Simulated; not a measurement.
Values are calculated unless marked as measured or tabulated.
Bh IV, configuration [Rn] 5f14 6d2.5 7p1.5 (fractional occupations, a model configuration).

Level of theory: scalar-relativistic Kohn-Sham, BLYP, spin-unpolarised, spherical densities, finite nucleus; Fermi nuclear charge, rms radius 5.97 fm (estimated from 0.836 A^(1/3) + 0.57 fm) (a radial shooting solver on a logarithmic mesh with Libxc functionals).

Energy parts (eV):
part                       energy
total                 -1128694.13
kinetic                1439573.30
electron-nucleus      -2955802.66
Hartree                 404554.99
exchange-correlation    -17019.76

Orbitals (lengths in bohr, moments of r in powers of bohr):
orbital  occ.  eigenvalue (eV)       <r^4>
1s          2        -169911.4   8.307e-08
2s          2        -33854.74  0.00001044
2p          6        -26248.74  0.00001160
3s          2        -8975.440   0.0003689
3p          6        -6930.812   0.0005118
3d         10        -5563.922   0.0004074
4s          2        -2515.257    0.006970
4p          6        -1852.179     0.01076
4d         10        -1331.428     0.01312
4f         14        -829.3924     0.01239
5s          2        -642.8444      0.1055
5p          6        -425.3602      0.1871
5d         10        -240.4182      0.3372
6s          2        -132.1960       2.118
6p          6         -77.7235       5.316
5f         14         -70.9311       1.146
6d        2.5         -35.1545       22.85
7p        1.5         -23.0666       160.4

The highest occupied level is 7p at -23.067 eV. The density falls to 0.001 e/bohr^3 at r = 4.36 bohr.

Run time: the run behind this took 0.19 s of wall time on one thread (processor not recorded).
